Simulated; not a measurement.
Values are calculated unless marked as measured or tabulated.
All-electron atom: Rg I in [Hg] 5f14 6p5 6d10 7s1 6f1 (a chosen configuration; the ground configuration is not known). Level of theory: scalar-relativistic Kohn-Sham, PBE, spin-unpolarised, spherical densities, finite nucleus; Fermi nuclear charge, rms radius 6.05 fm (estimated from 0.836 A^(1/3) + 0.57 fm) (a radial shooting solver on a logarithmic mesh with Libxc functionals).

Unscreened Slater integrals over Kohn-Sham orbitals (hartree). Empty in this configuration: 7p.

integral,value
"F0(6f,6f)",0.052232
"F2(6f,6f)",0.030713
"F4(6f,6f)",0.021037
"F6(6f,6f)",0.015773
"F0(6f,6d)",0.063536
"F2(6f,6d)",0.0013242
"F4(6f,6d)",0.00010803
"G1(6f,6d)",4.7864e-05
"G3(6f,6d)",2.7216e-05
"G5(6f,6d)",1.8594e-05
"F0(6f,7s)",0.063531
"G3(6f,7s)",8.1642e-05
"F0(6f,6p)",0.063538
"F2(6f,6p)",0.00060717
"G2(6f,6p)",4.2376e-06
"G4(6f,6p)",2.9173e-06
"F0(6f,7p)",0.063488
"F2(6f,7p)",0.0054854
"G2(6f,7p)",0.00067193
"G4(6f,7p)",0.00042842
"F0(6d,6d)",0.52194
"F2(6d,6d)",0.27572
"F4(6d,6d)",0.18402
"F0(6d,7s)",0.42577
"G2(6d,7s)",0.15016
"F0(6d,6p)",0.60411
"F2(6d,6p)",0.29332
"G1(6d,6p)",0.32676
"G3(6d,6p)",0.20573
"F0(6d,7p)",0.30509
"F2(6d,7p)",0.10225
"G1(6d,7p)",0.052070
"G3(6d,7p)",0.039617
"F0(7s,7s)",0.37777
"F0(7s,6p)",0.45964
"G1(7s,6p)",0.052214
"F0(7s,7p)",0.28952
"G1(7s,7p)",0.14021
"F0(6p,6p)",0.75622
"F2(6p,6p)",0.41448
"F0(6p,7p)",0.31611
"F2(6p,7p)",0.067337
"G0(6p,7p)",0.0099078
"G2(6p,7p)",0.013744
"F0(7p,7p)",0.24812
"F2(7p,7p)",0.13386

Derived for the open shells (J is the average intra-shell exchange parameter used in DFT+U). 6p: J = F2/5 = 0.08290 hartree. 6f: F4/F2 = 0.685, F6/F2 = 0.514, J = (286 F2 + 195 F4 + 250 F6)/6435 = 0.002615 hartree.

The run behind this took 0.26 s of wall time on one thread (processor not recorded).
